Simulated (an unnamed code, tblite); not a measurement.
Forces on SiMeF3 (CH3F3Si) at its PBE0-D4/def2-SVP geometry. The state is a singlet with charge 0.

The xTB rows come from tblite.

GFN1-xTB (tblite), largest force 2.03 eV/Å:

```xyz
8
positions Å, forces eV/Å
C    -0.548    0.514   -0.654   -0.484    0.454   -0.577
F     0.254   -2.015    0.388    0.103    0.635    0.087
F     0.085   -0.064    2.065    0.172   -0.169   -0.603
F     2.028   -0.145    0.373   -0.628   -0.135    0.095
Si    0.459   -0.432    0.548    1.115   -1.048    1.331
H    -0.401    1.596   -0.513   -0.196   -0.168   -0.225
H    -1.616    0.289   -0.523    0.155    0.211   -0.222
H    -0.262    0.256   -1.684   -0.238    0.219    0.114
```

GFN2-xTB (tblite), largest force 1.17 eV/Å:

```
C -0.614 0.576 -0.732
F 0.214 0.543 0.220
F 0.285 -0.274 -0.482
F -0.529 -0.240 0.227
Si 0.645 -0.606 0.770
H -0.157 -0.385 -0.173
H 0.374 0.186 -0.168
H -0.218 0.200 0.339
```

PBE-D4/def2-TZVP (unnamed code), largest force 0.45 eV/Å:

```
C -0.103 0.097 -0.123
F 0.013 0.215 0.004
F 0.034 -0.035 -0.210
F -0.214 -0.023 0.007
Si 0.245 -0.230 0.292
H -0.004 -0.040 -0.005
H 0.040 0.008 -0.003
H -0.010 0.008 0.038
```

Wall times with 8 atoms in the input: PBE-D4/def2-TZVP single point in the unnamed code, 1.1 s on 2 threads, on AMD EPYC 9R45. The hosts were shared with other jobs. The unnamed code was a development build.
